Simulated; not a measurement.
All-electron atom: Sn4+ in [Kr] 4d10. Calculated with a radial shooting solver on a logarithmic mesh with Libxc functionals: scalar-relativistic Kohn-Sham, LDA (Slater exchange, Perdew-Zunger correlation), spin-polarised, spherical densities, point nucleus.

Unscreened Slater integrals over Kohn-Sham orbitals (eV). They are taken over the spin-up orbitals.

\begin{tabular}{lr}
integral & value \\ \hline
F0(4d,4d) & 22.980 \\
F2(4d,4d) & 11.563 \\
F4(4d,4d) & 7.6217 \\
F0(4d,4p) & 25.020 \\
F2(4d,4p) & 12.566 \\
G1(4d,4p) & 15.954 \\
G3(4d,4p) & 9.8156 \\
F0(4d,4s) & 25.770 \\
G2(4d,4s) & 11.988 \\
F0(4d,3d) & 30.868 \\
F2(4d,3d) & 6.4863 \\
F4(4d,3d) & 2.9202 \\
G0(4d,3d) & 2.0435 \\
G2(4d,3d) & 2.4018 \\
G4(4d,3d) & 1.8371 \\
F0(4p,4p) & 27.705 \\
F2(4p,4p) & 14.509 \\
F0(4p,4s) & 28.733 \\
G1(4p,4s) & 19.507 \\
F0(4p,3d) & 35.879 \\
F2(4p,3d) & 8.6889 \\
G1(4p,3d) & 2.7538 \\
G3(4p,3d) & 2.7008 \\
F0(4s,4s) & 29.900 \\
F0(4s,3d) & 38.143 \\
G2(4s,3d) & 3.1225 \\
F0(3d,3d) & 78.531 \\
F2(3d,3d) & 39.251 \\
F4(3d,3d) & 25.069 \\
\end{tabular}

The run behind this took 0.15 s on one thread (processor not recorded).
